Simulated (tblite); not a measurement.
Parent: `[CH3:1][N:2]([CH3:3])[SiH2:4][SH:5]` with C1–N2–Si4–S5 -172°, N2–Si4–S5–H 166°, C2H9NSSi.

The geometries are computed with GFN2-xTB (gas phase). One conformer each, not checked by frequencies here.

| coordinate of the parent | value |
| --- | --- |
| C1–N2 | 1.440 Å |
| N2–C3 | 1.443 Å |
| N2–Si4 | 1.706 Å |
| Si4–S5 | 2.149 Å |
| C1–N2–C3 | 112.6° |
| C1–N2–Si4 | 119.6° |
| C3–N2–Si4 | 124.8° |
| N2–Si4–S5 | 105.8° |

Question: How does the shared frame change in `[CH2:1]=[CH:2][CH2:3][N:4]([CH3:5])[SiH2:6][SH:7]` with C1–C2–C3–N4 -119°, C2–C3–N4–C5 -84°, C3–N4–Si6–S7 -23°, N4–Si6–S7–H -54°, C4H11NSSi? Atoms pair as C1 = C5, N2 = N4, C3 = C3, Si4 = Si6, S5 = S7 (parent first).

Answer: 
```csv
parent,relative,value in the relative,change
C1–N2,C5–N4,1.441 Å,+0.001
N2–C3,N4–C3,1.456 Å,+0.013
N2–Si4,N4–Si6,1.710 Å,+0.004
Si4–S5,Si6–S7,2.147 Å,-0.002
C1–N2–C3,C5–N4–C3,114.1°,+1.5
C1–N2–Si4,C5–N4–Si6,120.0°,+0.4
C3–N2–Si4,C3–N4–Si6,124.7°,-0.1
N2–Si4–S5,N4–Si6–S7,108.2°,+2.4
```

Of the parent's bonds, N2–C3 changes most (+0.013 Å). Bonds of the relative outside the shared frame: C1=C2 1.319, C2–C3 1.501 Å. Point group C1 → C1.

Question: How does the shared frame change in `[CH3:1][N:2]([CH2:3][CH2:4][NH2:5])[SiH2:6][SH:7]` with C1–N2–C3–C4 171°, N2–C3–C4–N5 53°, C3–C4–N5–H -170° and 67°, C1–N2–Si6–S7 -21°, N2–Si6–S7–H -172°, C3H12N2SSi? Atoms pair as C1 = C3, N2 = N2, C3 = C1, Si4 = Si6, S5 = S7 (parent first).

Answer: 
| parent | relative | value in the relative | change |
| --- | --- | --- | --- |
| C1–N2 | C3–N2 | 1.436 Å | -0.004 |
| N2–C3 | N2–C1 | 1.442 Å | -0.001 |
| N2–Si4 | N2–Si6 | 1.713 Å | +0.007 |
| Si4–S5 | Si6–S7 | 2.187 Å | +0.038 |
| C1–N2–C3 | C3–N2–C1 | 112.3° | -0.3 |
| C1–N2–Si4 | C3–N2–Si6 | 120.1° | +0.5 |
| C3–N2–Si4 | C1–N2–Si6 | 125.4° | +0.6 |
| N2–Si4–S5 | N2–Si6–S7 | 101.7° | -4.1 |

Of the parent's bonds, Si4–S5 changes most (+0.038 Å). Bonds of the relative outside the shared frame: C3–C4 1.517, C4–N5 1.446 Å. Point group C1 → C1.

Question: How does the shared frame change in `[CH3:1][CH2:2][N:3]([CH3:4])[SiH2:5][SH:6]` with C1–C2–N3–C4 -71°, C2–N3–Si5–S6 39°, N3–Si5–S6–H 57°, C3H11NSSi? Atoms pair as C1 = C4, N2 = N3, C3 = C2, Si4 = Si5, S5 = S6 (parent first).

Answer: 
| parent | relative | value in the relative | change |
| --- | --- | --- | --- |
| C1–N2 | C4–N3 | 1.443 Å | +0.003 |
| N2–C3 | N3–C2 | 1.449 Å | +0.006 |
| N2–Si4 | N3–Si5 | 1.714 Å | +0.008 |
| Si4–S5 | Si5–S6 | 2.149 Å | 0.000 |
| C1–N2–C3 | C4–N3–C2 | 114.0° | +1.4 |
| C1–N2–Si4 | C4–N3–Si5 | 118.8° | -0.8 |
| C3–N2–Si4 | C2–N3–Si5 | 122.7° | -2.1 |
| N2–Si4–S5 | N3–Si5–S6 | 108.3° | +2.5 |

Of the parent's bonds, N2–Si4 changes most (+0.008 Å). Bonds of the relative outside the shared frame: C1–C2 1.527 Å. Point group C1 → C1.

Run times: 4 timed runs behind this (GFN2-xTB geometry optimisation; inputs of 14 to 19 atoms) took 1.3 to 4.7 s of wall time each, on one thread of Intel Xeon at 2.5 GHz. The hosts were shared with other jobs.
